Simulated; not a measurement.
Starting geometry of a relaxation: C2H6Ge2 (intended: SMILES [GeH3][GeH]1[CH]=[CH]1), unrefined distance-geometry conformer 4.

```xyz
10

Ge     0.1633     1.8398     0.0316
Ge    -0.1352    -0.3929     0.7567
C     -0.5701    -1.6281    -0.6605
C      0.6554    -1.8552    -0.1863
H     -1.2217     2.5493     0.1642
H      1.1605     2.6333     0.8968
H      0.5282     1.8751    -1.4827
H     -0.7522    -0.6275     2.1423
H     -1.3679    -1.8913    -1.3593
H      1.5399    -2.5025    -0.3029
```
Charge 0, spin multiplicity 1.

Calculation: PBE0/def2-TZVP, restricted.

After 6 energy evaluations the energy has fallen by 3.62 kcal/mol and the intended bonds are there. The end point (Cs): minimum.

Final geometry:
```xyz
10

Ge     0.1250     1.9194     0.0405
Ge    -0.2583    -0.3670     0.7050
C     -0.6146    -1.7145    -0.6199
C      0.6331    -1.8040    -0.2107
H     -1.1631     2.7494     0.1736
H      1.2088     2.5694     0.9170
H      0.5860     1.9304    -1.4243
H     -0.7462    -0.6366     2.1384
H     -1.2716    -2.2238    -1.3148
H      1.5012    -2.4226    -0.4049
```

Bonds are judged by distance (1.2 times the sum of covalent radii, 1.32 for bridging hydrogen, 1.5 where pieces are held stiffly; atoms across a flat four-ring of two O, N, S or halogen bridges, and doubly bridged s-block atoms, are not joined).
